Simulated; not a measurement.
`[SiH3][CH2][AlH][Br]` + H–F → `[F][AlH][Br]` + `C[SiH3]`  (ligand exchange at the Al–C bond)

Computed with an electronic-structure code on PBE0-D4/def2-TZVP structures; ΔE is electronic, products minus reactants. CCSD(T)/CBS adds triple-zeta CCSD(T) − MP2 to the extrapolated MP2 energy (def2 sets, frozen cores). This one scheme is used for every species. Functionals use def2-TZVPP. For Br outer-core shells are correlated without core-valence functions, which leaves a few kJ/mol of doubt a bond. Scalar relativity is left out up to krypton. One conformer a species, not always the lowest.

Task: Is it downhill or uphill in electronic energy at CCSD(T)/CBS, and by how much? (Estimate.)

Result: the program gave: Downhill: ΔE = -167.3 kJ/mol.

Task: What do these levels give: PBE-D4, r2SCAN-D4, ωB97M-V, B2PLYP, PBE, PBE0, CCSD(T)/def2-TZVPP, HF/def2-QZVPP, SCS-MP2/def2-QZVPP, HF/CBS(def2), MP2/CBS(def2), CCSD/CBS(def2)? (Estimate.)

Result: The calculation gave: PBE-D4 -161.2, r2SCAN-D4 -173.3, ωB97M-V -170.3, B2PLYP -180.1, PBE -167.3, PBE0 -166.3, CCSD(T)/def2-TZVPP -168.0, HF/def2-QZVPP -193.6, SCS-MP2/def2-QZVPP -174.2, HF/CBS(def2) -193.9, MP2/CBS(def2) -166.8, CCSD/CBS(def2) -170.9 kJ/mol.

Largest T1 diagnostic among the species: 0.010.

In def2-TZVPP, CCSD(T) changes the Hartree–Fock value by +23.2 kJ/mol (the triples alone add +3.6 kJ/mol) and MP2 changes it by +23.8 kJ/mol. The D4 term adds +9.7 kJ/mol with B3LYP and +5.6 kJ/mol with PBE0; it sums over pairs of atoms, weighted by their polarisabilities, and B3LYP, whose exchange is more repulsive, gets the larger term.

B3LYP here is the variant with VWN-RPA as its local correlation; programs differ in this.

Wall times of runs on species here (2 to 10 atoms): PBE0-D4/def2-TZVPP single point (4 runs), 0.15 to 3.6 s each; r2SCAN-D4/def2-TZVPP single point (4 runs), 0.5 to 6 s each; PBE0-D4/def2-TZVP relaxation (4 runs), 0.76 to 44 s each; PBE0-D4/def2-TZVP vibrational analysis (3 runs), 1.2 to 18 s each. They ran on 2 to 4 threads of Arm Neoverse V1 or Arm Neoverse V2 (where recorded). Some hosts were shared with other jobs. The program was a development build.
